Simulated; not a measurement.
`BSCN` + `CB[SiH2]S` → `BS[SiH2]BC` + `NCS`  (ligand exchange at a B–S bond)

Gas-phase electronic energies from the program, PBE0-D4/def2-TZVP geometries. CCSD(T)/CBS adds triple-zeta CCSD(T) − MP2 to the extrapolated MP2 energy (def2 sets, frozen cores). DFT in def2-TZVPP. Each species was taken in one conformer, which may not be the lowest.

```
     species  PBE energy (Eh)
      `BSCN`       -519.23017
 `CB[SiH2]S`       -754.46766
`BS[SiH2]BC`       -779.88865
       `NCS`       -493.80333
```

**Question.** Work out ΔE.

**Answer.** ΔE = (-779.88865) + (-493.80333) − (-519.23017) − (-754.46766) = 0.00585 Eh = +15.4 kJ/mol. CCSD(T)/CBS gives +13.6 kJ/mol.

Largest T1 diagnostic among the species: 0.014.

In def2-TZVPP, CCSD(T) changes the Hartree–Fock value by −3.0 kJ/mol (the triples alone add −0.8 kJ/mol) and MP2 changes it by −3.7 kJ/mol.

Wall-clock times of runs on species here: CCSD(T)/def2-TZVPP single point (4 runs), 24 s to 6 min each. They ran on 2 to 4 threads of various Arm Neoverse processors. Shared hosts; development build.
